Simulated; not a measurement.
The numbers below are computed, except where a source is named.
Species: Fr50+. Configuration: [Kr] 4d1.

Code: a radial shooting solver on a logarithmic mesh with Libxc functionals. Model: Dirac Kohn-Sham, PBE, spin-unpolarised, spherical densities, point nucleus; open shells are shared between the two j in proportion to 2j + 1.

Energy parts (hartree):
part                       energy
total                 -22515.8474
kinetic                27211.1501
electron-nucleus      -53809.7887
Hartree                 4410.4704
exchange-correlation    -327.6791

Orbitals (lengths in bohr, moments of r in powers of bohr; <r^-3> diverges for s and p1/2; r(90%) holds 90 % of the orbital's charge):
[
 {"orbital": "1s1/2", "occ.": "2", "eigenvalue (hartree)": "-3815.499", "<r^2>": "0.0003052", "<r^-3>": "-", "<r>": "0.01479", "r(90%)": "0.0272", "small-component weight": "1.12e-01"},
 {"orbital": "2s1/2", "occ.": "2", "eigenvalue (hartree)": "-775.5771", "<r^2>": "0.004531", "<r^-3>": "-", "<r>": "0.06139", "r(90%)": "0.0967", "small-component weight": "2.62e-02"},
 {"orbital": "2p1/2", "occ.": "2", "eigenvalue (hartree)": "-750.0812", "<r^2>": "0.003159", "<r^-3>": "-", "<r>": "0.05007", "r(90%)": "0.0842", "small-component weight": "2.62e-02"},
 {"orbital": "2p3/2", "occ.": "4", "eigenvalue (hartree)": "-642.9960", "<r^2>": "0.004325", "<r^-3>": "28920", "<r>": "0.05960", "r(90%)": "0.0968", "small-component weight": "2.27e-02"},
 {"orbital": "3s1/2", "occ.": "2", "eigenvalue (hartree)": "-259.9221", "<r^2>": "0.02860", "<r^-3>": "-", "<r>": "0.1578", "r(90%)": "0.232", "small-component weight": "9.13e-03"},
 {"orbital": "3p1/2", "occ.": "2", "eigenvalue (hartree)": "-248.6998", "<r^2>": "0.02578", "<r^-3>": "-", "<r>": "0.1485", "r(90%)": "0.224", "small-component weight": "9.06e-03"},
 {"orbital": "3p3/2", "occ.": "4", "eigenvalue (hartree)": "-223.6267", "<r^2>": "0.03152", "<r^-3>": "7261", "<r>": "0.1649", "r(90%)": "0.246", "small-component weight": "8.06e-03"},
 {"orbital": "3d3/2", "occ.": "4", "eigenvalue (hartree)": "-206.0556", "<r^2>": "0.02367", "<r^-3>": "1284", "<r>": "0.1424", "r(90%)": "0.220", "small-component weight": "7.90e-03"},
 {"orbital": "3d5/2", "occ.": "6", "eigenvalue (hartree)": "-200.7784", "<r^2>": "0.02519", "<r^-3>": "1021", "<r>": "0.1472", "r(90%)": "0.226", "small-component weight": "7.65e-03"},
 {"orbital": "4s1/2", "occ.": "2", "eigenvalue (hartree)": "-121.6156", "<r^2>": "0.1138", "<r^-3>": "-", "<r>": "0.3178", "r(90%)": "0.450", "small-component weight": "3.99e-03"},
 {"orbital": "4p1/2", "occ.": "2", "eigenvalue (hartree)": "-116.6679", "<r^2>": "0.1113", "<r^-3>": "-", "<r>": "0.3131", "r(90%)": "0.449", "small-component weight": "3.92e-03"},
 {"orbital": "4p3/2", "occ.": "4", "eigenvalue (hartree)": "-108.4318", "<r^2>": "0.1287", "<r^-3>": "2466", "<r>": "0.3371", "r(90%)": "0.481", "small-component weight": "3.60e-03"},
 {"orbital": "4d3/2", "occ.": "0.4", "eigenvalue (hartree)": "-100.8335", "<r^2>": "0.1200", "<r^-3>": "432.8", "<r>": "0.3236", "r(90%)": "0.471", "small-component weight": "3.44e-03"},
 {"orbital": "4d5/2", "occ.": "0.6", "eigenvalue (hartree)": "-99.10165", "<r^2>": "0.1247", "<r^-3>": "340.0", "<r>": "0.3302", "r(90%)": "0.480", "small-component weight": "3.36e-03"},
 {"orbital": "5s1/2", "occ.": "0", "eigenvalue (hartree)": "-70.18015", "<r^2>": "0.3280", "<r^-3>": "-", "<r>": "0.5414", "r(90%)": "0.751", "small-component weight": "2.18e-03"},
 {"orbital": "5p1/2", "occ.": "0", "eigenvalue (hartree)": "-67.78674", "<r^2>": "0.3301", "<r^-3>": "-", "<r>": "0.5418", "r(90%)": "0.756", "small-component weight": "2.14e-03"},
 {"orbital": "5p3/2", "occ.": "0", "eigenvalue (hartree)": "-64.15295", "<r^2>": "0.3687", "<r^-3>": "1108", "<r>": "0.5729", "r(90%)": "0.798", "small-component weight": "2.00e-03"}
]

The highest occupied level is 4d5/2 at -2696.7 eV. The density falls to 0.001 e/bohr^3 at r = 0.87 bohr. For comparison, the ionisation energy in NIST's Atomic Spectra Database is 2774 eV (theoretical). In exact Kohn-Sham theory the highest level is minus the ionisation energy, but local and semilocal functionals leave it too shallow, through self-interaction and a potential that decays too fast; potentials with the right tail come closer.

Beside tabulated values, note that spin-unpolarised runs miss the spin-polarisation part of the exchange energy of open shells.

Run time: the run behind this needed 0.11 s on one thread (processor not recorded).
